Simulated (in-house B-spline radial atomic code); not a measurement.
Whole-atom quantities along the 20-electron series, configuration [Ar] 3d2. Breit and QED terms are first order and not part of the total energy; the density at the nucleus is averaged over the nuclear charge. Computed with a B-spline radial code for spherical atoms: Dirac-Hartree-Fock, average of the configuration, finite nuclei.

| ion | Z | E/Z² (Eh) | Σ<r²> (bohr²) | n(0)/Z³ (bohr⁻³) | Lamb diamagnetic shielding (ppm) | repulsion over attraction | Breit energy (eV) | self-energy (eV) | vacuum polarisation (eV) | Dirac less non-relativistic energy (Eh) |
| --- | --- | --- | --- | --- | --- | --- | --- | --- | --- | --- |
| Bi63+ | 83 | -2.5156 | 0.32614 | 4.6491 | 8539.94 | 0.044388 | 599.7 | 595.28 | -122.72 | -1417.22 |
| Po64+ | 84 | -2.5249 | 0.31633 | 4.8453 | 8695.98 | 0.043763 | 624.57 | 624.81 | -130.74 | -1497.11 |
| At65+ | 85 | ? | ? | ? | ? | ? | ? | ? | ? | ? |
| Rn66+ | 86 | ? | ? | ? | ? | ? | ? | ? | ? | ? |
| Fr67+ | 87 | -2.5532 | 0.28911 | 5.4957 | 9180.73 | 0.04195 | 703.98 | 721.26 | -157.94 | -1759.81 |
| Ra68+ | 88 | -2.5629 | 0.28072 | 5.7455 | 9348.35 | 0.041365 | 732.13 | 756.27 | -168.19 | -1855.65 |

(1) Fill in the row of At65+.

(2) Fill in the row of Rn66+.

(3) With what power of Z does the column «Σ<r²> (bohr²)» change over this range?

## Answers

(1) E/Z² (Eh): -2.5342; Σ<r²> (bohr²): 0.30689; n(0)/Z³ (bohr⁻³): 5.08; Lamb diamagnetic shielding (ppm): 8854.94; repulsion over attraction: 0.043147; Breit energy (eV): 650.24; self-energy (eV): 655.61; vacuum polarisation (eV): -139.33; Dirac less non-relativistic energy (Eh): -1580.88.

(2) E/Z² (Eh): -2.5437; Σ<r²> (bohr²): 0.29783; n(0)/Z³ (bohr⁻³): 5.2493; Lamb diamagnetic shielding (ppm): 9016.1; repulsion over attraction: 0.042544; Breit energy (eV): 676.67; self-energy (eV): 687.72; vacuum polarisation (eV): -148.28; Dirac less non-relativistic energy (Eh): -1668.14.

(3) A fit of the logarithm of its size against log Z from Z = 83 to 88 has slope -2.56. Unscreened non-relativistic hydrogenic orbitals would give -2.

Timing: 12 timed runs behind this took 0.03 to 0.84 s of wall time each (median 0.24 s), on one thread (processor not recorded).
